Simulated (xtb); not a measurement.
H₃OSi, charge -1, singlet, at a GFN2-xTB geometry (a state made from the parent by changing its charge). Base run: GFN2-xTB in xtb.

Here is a job for xtb.
```
$ xtb mol.xyz --gfn 2 --chrg -1 --json

# file mol.xyz
5

O      1.11329667    -0.00428073    -0.15043225
Si    -0.40739510     0.00156647     0.05504854
H     -1.09537136     1.34344815    -0.09927575
H     -0.89761417    -0.45334084     1.41538614
H     -1.20985646    -0.87779208    -0.88333201
```

Each row names what was changed in the base input (with any setting that the change needs).

```json
[
 {"change": "base", "ΔE vs base (mEh)": "0.000", "HOMO-LUMO gap (eV)": "7.53", "G_solv (kcal/mol)": "-", "SCF cycles": "12"},
 {"change": "alpb = thf", "ΔE vs base (mEh)": "-89.352", "HOMO-LUMO gap (eV)": "7.64", "G_solv (kcal/mol)": "-56.74", "SCF cycles": "12"},
 {"change": "etemp = 3000", "ΔE vs base (mEh)": "0.000", "HOMO-LUMO gap (eV)": "7.53", "G_solv (kcal/mol)": "-", "SCF cycles": "12"},
 {"change": "alpb = hexane", "ΔE vs base (mEh)": "___", "HOMO-LUMO gap (eV)": "7.53", "G_solv (kcal/mol)": "___", "SCF cycles": "12"},
 {"change": "alpb = benzene", "ΔE vs base (mEh)": "-80.265", "HOMO-LUMO gap (eV)": "7.55", "G_solv (kcal/mol)": "-50.46", "SCF cycles": "12"},
 {"change": "gbsa = toluene", "ΔE vs base (mEh)": "___", "HOMO-LUMO gap (eV)": "7.55", "G_solv (kcal/mol)": "___", "SCF cycles": "12"},
 {"change": "acc = 0.0001", "ΔE vs base (mEh)": "0.000", "HOMO-LUMO gap (eV)": "7.53", "G_solv (kcal/mol)": "-", "SCF cycles": "16"},
 {"change": "etemp = 1000", "ΔE vs base (mEh)": "0.000", "HOMO-LUMO gap (eV)": "7.53", "G_solv (kcal/mol)": "-", "SCF cycles": "12"},
 {"change": "file = coord", "ΔE vs base (mEh)": "0.000", "HOMO-LUMO gap (eV)": "7.53", "G_solv (kcal/mol)": "-", "SCF cycles": "12"}
]
```

Problem. Fill in the missing entries.

Solution. 
- alpb = hexane, ΔE vs base (mEh): -51.444
- alpb = hexane, G_solv (kcal/mol): -32.41
- gbsa = toluene, ΔE vs base (mEh): -84.132
- gbsa = toluene, G_solv (kcal/mol): -52.91

ALPB and GBSA are two models with their own fitted parameters for each solvent, which aren't always the measured dielectric constant.
